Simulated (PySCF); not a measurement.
Structure elucidation problem

An unknown has the formula C$_{4}$H$_{12}$FNSi$_{2}$. Its calculated NMR data are:

$^{1}$H NMR (600 MHz, computed): δ 6.19 (m, 1H), 4.69 (m, 1H), 4.58 (m, 1H), 2.52 (s, 3H), 1.84 (m, 1H), 1.57 (m, 1H), 1.38 (s, 3H), -0.40 (br s, 1H).

$^{13}$C{$^{1}$H} NMR (computed): δ 57.1 (C), 44.7 (CH2), 36.3 (CH3), 30.4 (CH3).

[PySCF 2.14.0 with density-fitted response routines: coordinates at the GFN2-xTB level; GIAO PBE0/pcSseg-1 shieldings; averaged over atoms made equivalent by symmetry, fast rotation or ring inversion; one conformer; no relativistic terms; isolated molecule]

δ = σ(ref) − σ, references computed at the same level: TMS for $^{1}$H (σ = 31.72 ppm), $^{13}$C (σ = 186.93 ppm).

**Question.** Deduce the structure.

**Answer.** 
The formula gives 1 degree of unsaturation (1 ring in the answer). 4 carbon signals for 4 carbons: no two carbons are equivalent. Carbon types of the structure: 1 × C, 1 × CH2, 2 × CH3, leaving 4 H on heteroatoms. δC 57.1: fully substituted sp3 carbon bonded to N and Si; pulled downfield by the heteroatom. δC 36.3: methyl carbon bonded to N; the inductive effect lowers its shielding. δC 30.4: methyl carbon; a saturated carbon with 1 carbon neighbour and no heteroatom attached. δH 6.19: hydrogen on a silicon bonded to C, F, Si, in a 4-membered ring. δH 2.52: hydrogen on a methyl carbon bonded to N; its carbon carries N, hence the downfield position. δH 1.84, 1.57: hydrogen on an sp3 CH2 bonded to Si. δH -0.40: hydrogen on an amine nitrogen; labile proton, position sensitive to the medium.

Structure: SMILES CN[C@@]1(C)C[Si@H](F)[SiH2]1.

This is the structure that produced the data.

Exchangeable OH/NH protons stand at their gas-phase positions; hydrogen bonding in a real sample shifts them, mostly to higher δ. Splittings by $^{19}$F in the carbon and heteronuclear signals aren't shown, as no couplings were computed. Shifts are as computed. Against solution values, carbons near 30 ppm lie about +3 ppm off and those near 130 ppm about +5 ppm. Of 1309 compounds with measured shifts, 239 miss one by over three times the rms of a fit or turn the order of signals round; such compounds aren't used in these exercises. Multiplicities follow the n + 1 count of equivalent neighbours, as no J values were calculated; m marks all less simple cases, F and P coupling included.

Cost: the PBE0/pcSseg-1 NMR shielding run behind this (20 atoms in its input) needed 54 s of wall time on one thread of Arm Neoverse V1, with a peak memory of 0.98 GiB. The host was shared with other jobs, which can slow a run.
